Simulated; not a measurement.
Program: an electronic-structure code. Geometries: PBE0-D4/def2-TZVP. ΔE: electronic, gas phase. CBS: MP2 limit from def2 TZ/QZ plus the TZ coupled-cluster correction, frozen cores. Functionals use def2-TZVPP. B3LYP here is the variant with VWN-RPA as its local correlation; programs differ in this. For Br outer-core shells are correlated without core-valence functions, which leaves a few kJ/mol of doubt a bond. Scalar relativity is left out up to krypton. Each species was taken in one conformer, which may not be the lowest. Close contacts that the SMILES don't draw, and that count in the energies: Cl···B 2.22 Å in `B[SiH2]CCl`.

Consider the redistribution: `B[SiH2]CCl` + `C[SiH](C)Br` → `B[SiH](C)C` + `ClC[SiH2]Br`.

`B[SiH2]CCl`:

Cartesian coordinates in Å:
```
B 0.628 1.338 0.446
Si -0.982 0.147 0.211
C 0.118 -1.219 -0.564
Cl 1.715 -0.552 0.003
H 0.971 2.005 -0.488
H 1.045 1.640 1.525
H -1.616 -0.418 1.436
H -2.083 0.518 -0.724
H 0.162 -1.221 -1.652
H 0.044 -2.238 -0.192
```

`C[SiH](C)Br`:

Cartesian coordinates in Å:
```
C -1.010 1.041 0.656
Si -0.343 -0.232 -0.525
C 1.295 -0.925 0.018
Br -0.068 0.740 -2.524
H -0.304 1.866 0.775
H -1.181 0.589 1.637
H -1.956 1.449 0.296
H -1.330 -1.321 -0.735
H 2.035 -0.129 0.129
H 1.187 -1.432 0.982
H 1.674 -1.646 -0.709
```

`B[SiH](C)C`:

Cartesian coordinates in Å:
```
B 1.359 -0.700 1.370
Si -0.252 -0.183 0.287
C -0.496 1.674 0.135
C -0.313 -0.993 -1.407
H 1.901 -1.759 1.226
H 1.786 0.004 2.241
H -1.374 -0.740 1.117
H 0.310 2.128 -0.446
H -1.440 1.907 -0.364
H -0.507 2.147 1.120
H -0.216 -2.078 -1.324
H 0.499 -0.632 -2.043
H -1.256 -0.774 -1.914
```

`ClC[SiH2]Br`:

Z-matrix (Å, degrees):
```
C
Si 1 1.876
Cl 1 1.780 2 110.8
H 1 1.092 2 110.1 3 119.3
H 1 1.090 2 111.5 3 -120.4
Br 2 2.214 1 109.7 3 65.6
H 2 1.484 1 109.0 3 -176.3
H 2 1.479 1 110.2 3 -54.1
```

**Question.** Is it downhill or uphill in electronic energy at CCSD(T)/CBS, and by how much? (An estimate is asked.)

**Answer.** The calculation gave: Uphill: ΔE = +0.21 eV.

**Question.** What do these levels give: B2PLYP, PBE, PBE0, B3LYP, HF/def2-QZVPP, SCS-MP2/def2-QZVPP? (An estimate is asked.)

**Answer.** Computed: B2PLYP 0.18, PBE 0.33, PBE0 0.29, B3LYP 0.14, HF/def2-QZVPP -0.15, SCS-MP2/def2-QZVPP 0.17 eV.

Largest T1 diagnostic among the species: 0.011.

From PBE to PBE0 (25 % exact exchange), in def2-TZVPP and without D4, ΔE moves by −0.05 eV. In def2-TZVPP, CCSD(T) changes the Hartree–Fock value by +0.36 eV (the triples alone add +0.07 eV) and MP2 changes it by +0.41 eV. The D4 term adds +0.04 eV with B3LYP and +0.02 eV with PBE0; it sums over pairs of atoms, weighted by their polarisabilities, and B3LYP, whose exchange is more repulsive, gets the larger term.

Wall-clock times of runs on species here (8 to 13 atoms): PBE0-D4/def2-TZVPP single point (4 runs), 1.8 to 4.1 s each; MP2/def2-QZVPP single point (4 runs), 15 to 30 s each; PBE0-D4/def2-TZVP relaxation (4 runs), 12 to 49 s each; CCSD(T)/def2-TZVPP single point (4 runs), 44 s to 1.9 min each; PBE0-D4/def2-TZVP vibrational analysis (2 runs), 2 to 2.9 min each. They ran on 2 to 4 threads of various Arm Neoverse and Intel Xeon processors. The hosts were shared, and the program was a development build.
